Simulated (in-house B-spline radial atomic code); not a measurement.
Removing one electron from Sg LXXXIX (Sg88+)

Closed shell [Ne] 3s2 3p6. Computed with a B-spline radial code for spherical atoms: Koopmans values of Dirac-Hartree-Fock plus a diagonal self-energy, in second order or with its direct term screened (direct RPA, with the hole-particle interaction, or full time-dependent Hartree-Fock), linearised in energy; no-pair Dirac-Coulomb Hamiltonian, finite nucleus. Shifts add to the Koopmans value (the ΔSCF shift is orbital relaxation alone); the final value takes TDHF screening with Breit and QED.

Command:
```bash
python run_mb.py task.json out
```
Settings (nuclear radius in fm, box in bohr, cutoff in hartree):
```
basis_form          2
Z                   106
core_configuration  [Ne] 3s2 3p6
rms_radius          5.96664
mass_number         269
speed_of_light      137.036
box_radius          1.721
lmax                7
intervals           54
virtual_cutoff      44944.0
```

Cost of the run: 8 s on 1 thread of Intel(R) Xeon(R) Platinum 8488C, on a shared host.

Energies in eV:

| subshell | Koopmans | ΔSCF shift | second order | direct RPA | hole-particle | TDHF | Breit + QED | final |
| --- | --- | --- | --- | --- | --- | --- | --- | --- |
| 3p3/2 | 13630.02 | -1.126 | ? | ? | ? | ? | ? | ? |

Problem. What does the self-energy do to 3p3/2?

Solution. It shifts the removal energy by 2.253 eV in second order, 1.834 with direct RPA, 2.088 with the hole-particle term and 2.166 with TDHF screening (quasi-particle weight 0.998); Breit and QED add -23.106 eV. The final value is 13609.08 eV, against 13600 ± 300 eV (NIST, tabulated theory).
